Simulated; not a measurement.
Reactions of C$_{2}$H$_{4}$BBrS, SMILES `CB(Br)C=S`.

Program: an electronic-structure code. Geometries: PBE0-D4/def2-TZVP. ΔE: electronic, gas phase. CBS: MP2 limit from def2 TZ/QZ plus the TZ coupled-cluster correction, frozen cores. This one scheme is used for every species, atoms too. For atomizations the MP2-based limit and the directly extrapolated one differ by several kJ/mol either way, and by 10 to 25 for some Ge, Se and Sn compounds, so smaller differences from it don't rank the levels. Functionals use def2-TZVPP. No spin–orbit coupling; open shells (•) take unrestricted orbitals. Spin–orbit coupling would lower the free atoms: a little for B, C, S; clearly for Br. def2 core potentials past Kr. For Br, Sn outer-core shells are correlated without core-valence functions, so the limit isn't a true one: a few kJ/mol of doubt a bond, and 10 to 20 or more in all where bonds break to atoms. Scalar relativity is left out up to krypton. Each species was taken in one conformer, which may not be the lowest.

| reaction | B2PLYP (eV) | HF/CBS(def2) (eV) | CCSD(T)/CBS(def2) (eV) |
| --- | --- | --- | --- |
| `CB(Br)C=S` + `CF` → `CB(Br)CF` + `C=S` | 0.15 | 0.09 | 0.15 |
| `CB(Br)C=S` + SiH₄ → `CB([SiH3])Br` + `C=S` | 0.42 | 0.40 | 0.38 |
| `CB(Br)C=S` + H₂O → `CB(O)Br` + `C=S` | -1.34 | -1.50 | -1.24 |
| `CB(Br)C=S` + `[SnH4]` → `C[B](Br)[SnH3]` + `C=S` | 0.31 | 0.32 | 0.20 |
| `CB(Br)C=S` + CH₃OH → `COB(C)Br` + `C=S` | -1.36 | -1.45 | -1.33 |
| `CB(Br)C=S` → B• + Br• + 2 C• + 4 H• + S• | 34.70 | 25.82 | 35.00 |
| `CB(Br)C=S` + `CCl` → `CB(C=S)CCl` + HBr | 0.86 | 0.92 | 0.85 |
| `CB(Br)C=S` + H₂ → `CBC=S` + HBr | 0.67 | 0.60 | 0.75 |
| `CB(Br)C=S` + CH₄ → `CB(C)C=S` + HBr | 0.92 | 0.87 | 0.93 |
| `CB(Br)C=S` + CH₃SH → `CSB(C)Br` + `C=S` | -0.75 | -0.67 | -0.78 |

Largest T1 diagnostic: 0.019, for `CBC=S`.

Wall times of runs on species here (2 to 12 atoms): PBE0-D4/def2-TZVPP single point (21 runs), 0.05 to 5.5 s each; CCSD(T)/def2-TZVPP single point (21 runs), 0.1 s to 7.8 min each; PBE0-D4/def2-TZVP relaxation (21 runs), 0.15 s to 3.9 min each; PBE0-D4/def2-TZVP vibrational analysis (18 runs), 0.15 s to 5.1 min each. They ran on 2 to 4 threads of various AMD EPYC, Arm Neoverse and Intel Xeon processors (where recorded). Some hosts were shared, and the program was a development build.
